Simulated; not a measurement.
Reactions of `C[Se]P`.

Program: an electronic-structure code. Geometries: PBE0-D4/def2-TZVP. ΔE: electronic, gas phase. CCSD(T)/CBS adds triple-zeta CCSD(T) − MP2 to the extrapolated MP2 energy (def2 sets, frozen cores). This one scheme is used for every species. Functionals use def2-TZVPP. def2 core potentials past Kr. For Ge, In, Se, Sn outer-core shells are correlated without core-valence functions, which leaves a few kJ/mol of doubt a bond. Scalar relativity is left out up to krypton. Each species was taken in one conformer, which may not be the lowest.

| reaction | B2PLYP (kJ/mol) | r2SCAN-D4 (kJ/mol) |
| --- | --- | --- |
| `C[Se]P` + `[CH3][Sn][OH]` → `C[O][Sn][CH3]` + `P[SeH]` | 54 | 53 |
| `C[Se]P` + `CBN` → `CB(N)P` + `C[SeH]` | 13 | 9 |
| `C[Se]P` + `C1N[SiH2]1` → `P[SiH]1CN1` + `C[SeH]` | -2 | -6 |
| `C[Se]P` + `O[SiH3]` → `[SiH3]OP` + `C[SeH]` | 31 | 39 |
| `C[Se]P` + `S[SiH2][SeH]` → `CS[SiH2][SeH]` + `P[SeH]` | 10 | 7 |
| `C[Se]P` + `[F][GeH3]` → `C[Se][GeH2][F]` + PH₃ | -46 | -47 |
| `C[Se]P` + `C#C` → `C#C[Se]C` + PH₃ | 44 | 45 |
| `C[Se]P` + `C#N` → `C[Se]C#N` + PH₃ | 37 | 38 |
| `C[Se]P` + `[InH3]` → `C[Se][InH2]` + PH₃ | -100 | -97 |

(1) Give the CCSD(T)/CBS values in the same order. (Best estimate.)

Largest T1 diagnostic: 0.017, for `C[O][Sn][CH3]`.

Results:

(1) The program gave: 57, 10, -3, 36, 8, -47, 51, 45, -104 kJ/mol.

Wall times of runs on species here (3 to 11 atoms): PBE0-D4/def2-TZVPP single point (22 runs), 0.3 to 14 s each on 2 to 4 threads; PBE0-D4/def2-TZVP vibrational analysis (21 runs), 3.6 s to 7.5 min each on 2 to 4 threads, plus one NVIDIA H100 GPU for one of the runs. They ran on various AMD EPYC, Arm Neoverse and Intel Xeon processors (where recorded). Some hosts and some GPUs were shared with other jobs. The program was a development build.
